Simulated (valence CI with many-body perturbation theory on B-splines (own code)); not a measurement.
## Sg⁹¹⁺: E2, M1 decay

Level of theory: configuration interaction combined with many-body perturbation theory (CI+MBPT): five valence electrons over a frozen Dirac-Fock core [Ne], a basis of 11 s, 11 p, 10 d, 8 f, 5 g, 2 h functions for each j, with the one-electron correlation potential Σ1, the two-electron term Σ2, the three-electron term Σ3, Breit, model QED; selected CI, second order for the rest, scaled by the run's own slope (own B-spline code, finite nucleus).

The last digits are not significant, and no measured levels were compared; by estimate large intervals hold to a few tenths of a per cent, small ones and those within an open d or f shell to about a per cent. Among the levels kept, up to 3800 cm⁻¹ of a level comes from second order outside the variational space, and about a tenth of that is noise between levels of different J, which matters for small intervals.

Lines 1 to 50 of 54 in falling wavelength, among levels below 5739.7 eV, chosen from the decays that carry over 1 % of a level's rate. Wavelengths and rates use the calculated energies. Electric multipoles are in the length gauge, E1 and E2 with the static RPA response of the core. S is in atomic units (e²a₀⁴ for E2 and M2, e²a₀⁶ for E3), for M1 in squared Bohr magnetons. Weak lines are less certain than strong ones. Lines between different terms over intervals too small for the method are left out, as are lines whose strength nearly cancels.

Levels are named by their leading jj configuration (3d3/2^4 stands for four electrons in 3d with j = 3/2), which in mixed levels can hold well under half, so a name can repeat and another be missing. Letters in brackets count levels of one name in rising energy.

```tsv
λ vac (nm)	Upper	Lower	Type	A (s⁻¹)	S (a.u.)
2.914	(3s^2 3p1/2 3p3/2 3d5/2) J=9/2	(3s^2 3p1/2 3p3/2 3d3/2) J=7/2	M1	4.30e+08	3.94e+00
0.5812	(3s^2 3p3/2^2 3d5/2) J=7/2	(3s^2 3p1/2 3p3/2 3d5/2) J=7/2 [b]	M1	7.41e+09	4.31e-01
0.5807	(3s^2 3p1/2 3p3/2 3d5/2) J=7/2 [a]	(3s^2 3p1/2^2 3d5/2) J=5/2	M1	4.88e+10	2.84e+00
0.5807	(3s^2 3p1/2 3p3/2 3d5/2) J=7/2 [a]	(3s^2 3p1/2^2 3d5/2) J=5/2	E2	6.88e+08	3.25e-05
0.5807	(3s^2 3p3/2^2 3d5/2) J=9/2	(3s^2 3p1/2 3p3/2 3d5/2) J=7/2 [b]	M1	2.40e+10	1.74e+00
0.5788	(3s^2 3p3/2^2 3d5/2) J=9/2	(3s^2 3p1/2 3p3/2 3d5/2) J=5/2 [b]	E2	2.44e+09	1.42e-04
0.5759	(3s^2 3p1/2 3p3/2 3d5/2) J=9/2	(3s^2 3p1/2^2 3d5/2) J=5/2	E2	5.25e+09	2.97e-04
0.5749	(3s^2 3p1/2 3p3/2 3d3/2) J=5/2 [a]	(3s^2 3p1/2^2 3d3/2) J=3/2	M1	2.76e+10	1.17e+00
0.5749	(3s^2 3p1/2 3p3/2 3d3/2) J=5/2 [a]	(3s^2 3p1/2^2 3d3/2) J=3/2	E2	2.53e+09	8.53e-05
0.5747	(3s^2 3p1/2 3p3/2 3d5/2) J=3/2 [a]	(3s^2 3p1/2^2 3d5/2) J=5/2	M1	2.92e+10	8.22e-01
0.5733	(3s^2 3p1/2 3p3/2 3d5/2) J=5/2 [a]	(3s^2 3p1/2^2 3d5/2) J=5/2	M1	3.12e+10	1.31e+00
0.5731	(3s^2 3p3/2^2 3d5/2) J=7/2	(3s^2 3p1/2 3p3/2 3d5/2) J=5/2 [a]	M1	4.04e+10	2.26e+00
0.5728	(3s^2 3p1/2 3p3/2^2) J=3/2	(3s^2 3p1/2^2 3p3/2) J=3/2	M1	8.36e+10	2.33e+00
0.5728	(3s^2 3p1/2 3p3/2^2) J=3/2	(3s^2 3p1/2^2 3p3/2) J=3/2	E2	2.82e+09	6.21e-05
0.5726	(3s^2 3p3/2^2 3d5/2) J=5/2 [a]	(3s^2 3p1/2 3p3/2 3d5/2) J=1/2	E2	2.60e+09	8.57e-05
0.5717	(3s^2 3p3/2^2 3d5/2) J=5/2 [a]	(3s^2 3p1/2 3p3/2 3d5/2) J=3/2 [b]	M1	3.02e+10	1.25e+00
0.5717	(3s^2 3p3/2^2 3d5/2) J=5/2 [a]	(3s^2 3p1/2 3p3/2 3d5/2) J=3/2 [b]	E2	2.66e+09	8.69e-05
0.5717	(3s^2 3p3/2^2 3d5/2) J=7/2	(3s^2 3p1/2 3p3/2 3d5/2) J=3/2 [a]	E2	3.69e+09	1.61e-04
0.5713	(3s^2 3p3/2^3) J=3/2	(3s^2 3p1/2 3p3/2^2) J=1/2	M1	2.09e+10	5.78e-01
0.5705	(3s^2 3p3/2^2 3d5/2) J=7/2	(3s^2 3p1/2 3p3/2 3d5/2) J=9/2	M1	9.78e+09	5.39e-01
0.5705	(3s^2 3p3/2^2 3d5/2) J=7/2	(3s^2 3p1/2 3p3/2 3d5/2) J=9/2	E2	4.70e+09	2.03e-04
0.5704	(3s^2 3p1/2 3p3/2 3d3/2) J=7/2	(3s^2 3p1/2^2 3d3/2) J=3/2	E2	5.92e+09	2.56e-04
0.5701	(3s^2 3p3/2^2 3d5/2) J=9/2	(3s^2 3p1/2 3p3/2 3d5/2) J=9/2	M1	3.45e+10	2.37e+00
0.5701	(3s^2 3p3/2^2 3d5/2) J=9/2	(3s^2 3p1/2 3p3/2 3d5/2) J=9/2	E2	5.26e+09	2.83e-04
0.5686	(3s^2 3p1/2 3p3/2^2) J=5/2	(3s^2 3p1/2^2 3p3/2) J=3/2	M1	1.40e+10	5.71e-01
0.5686	(3s^2 3p1/2 3p3/2^2) J=5/2	(3s^2 3p1/2^2 3p3/2) J=3/2	E2	1.00e+10	3.19e-04
0.5664	(3s^2 3p3/2^2 3d5/2) J=1/2	(3s^2 3p1/2 3p3/2 3d5/2) J=3/2 [a]	M1	7.56e+10	1.02e+00
0.5659	(3s^2 3p3/2^2 3d5/2) J=7/2	(3s^2 3p1/2 3p3/2 3d5/2) J=7/2 [a]	M1	2.67e+10	1.44e+00
0.5654	(3s^2 3p3/2^2 3d5/2) J=9/2	(3s^2 3p1/2 3p3/2 3d5/2) J=7/2 [a]	M1	2.63e+10	1.76e+00
0.5654	(3s^2 3p3/2^2 3d5/2) J=9/2	(3s^2 3p1/2 3p3/2 3d5/2) J=7/2 [a]	E2	4.38e+09	2.26e-04
0.5646	(3s^2 3p3/2^3) J=3/2	(3s^2 3p1/2 3p3/2^2) J=5/2	M1	2.16e+10	5.77e-01
0.5646	(3s^2 3p3/2^3) J=3/2	(3s^2 3p1/2 3p3/2^2) J=5/2	E2	1.55e+10	3.18e-04
0.5620	(3s^2 3p1/2 3p3/2^2) J=1/2	(3s^2 3p1/2^2 3p3/2) J=3/2	M1	4.33e+10	5.70e-01
0.5620	(3s^2 3p1/2 3p3/2^2) J=1/2	(3s^2 3p1/2^2 3p3/2) J=3/2	E2	7.50e+09	7.51e-05
0.5617	(3s^2 3p1/2 3p3/2 3d5/2) J=3/2 [b]	(3s^2 3p1/2^2 3d5/2) J=5/2	M1	2.70e+10	7.10e-01
0.5606	(3s^2 3p3/2^3) J=3/2	(3s^2 3p1/2 3p3/2^2) J=3/2	M1	8.66e+10	2.26e+00
0.5602	(3s^2 3p3/2^2 3d5/2) J=5/2 [a]	(3s^2 3p1/2 3p3/2 3d5/2) J=5/2 [a]	M1	5.59e+09	2.18e-01
0.5588	(3s^2 3p3/2^2 3d5/2) J=5/2 [a]	(3s^2 3p1/2 3p3/2 3d5/2) J=3/2 [a]	M1	6.82e+09	2.65e-01
0.5577	(3s^2 3p3/2^2 3d5/2) J=5/2 [a]	(3s^2 3p1/2 3p3/2 3d5/2) J=9/2	E2	7.10e+09	2.05e-04
0.5533	(3s^2 3p3/2^2 3d5/2) J=5/2 [a]	(3s^2 3p1/2 3p3/2 3d5/2) J=7/2 [a]	M1	4.51e+10	1.70e+00
0.4356	(3s 3p1/2^2 3p3/2 3d3/2) J=5/2 [a]	(3s^2 3p1/2^2 3p3/2) J=3/2	E2	1.02e+10	8.59e-05
0.4338	(3s 3p1/2^2 3d3/2^2) J=3/2	(3s^2 3p1/2^2 3d3/2) J=3/2	E2	8.94e+09	4.91e-05
0.4329	(3s 3p1/2^2 3p3/2 3d3/2) J=7/2	(3s^2 3p1/2^2 3p3/2) J=3/2	E2	1.66e+10	1.80e-04
0.4313	(3s 3p1/2^2 3d3/2^2) J=5/2	(3s^2 3p1/2^2 3d3/2) J=3/2	E2	3.39e+10	2.71e-04
0.4260	(3s 3p1/2^2 3d3/2^2) J=1/2	(3s^2 3p1/2^2 3d3/2) J=3/2	E2	2.52e+10	6.30e-05
0.3723	(3s 3p1/2^2 3d3/2 3d5/2) J=5/2 [b]	(3s^2 3p1/2^2 3d3/2) J=3/2	E2	5.36e+10	2.05e-04
0.3720	(3s 3p1/2^2 3d5/2^2) J=7/2	(3s^2 3p1/2^2 3d5/2) J=5/2	E2	1.12e+11	5.70e-04
0.3713	(3s 3p1/2^2 3d3/2 3d5/2) J=7/2 [b]	(3s^2 3p1/2^2 3d3/2) J=3/2	E2	6.41e+10	3.23e-04
0.3710	(3s 3p1/2^2 3d5/2^2) J=3/2	(3s^2 3p1/2^2 3d5/2) J=5/2	E2	9.36e+10	2.35e-04
0.3707	(3s 3p1/2^2 3d3/2 3d5/2) J=3/2 [b]	(3s^2 3p1/2^2 3d3/2) J=3/2	E2	6.39e+10	1.60e-04
```

The calculation behind this took 2.5 min of wall time on one thread of Arm Neoverse V2. The host was shared with other jobs.
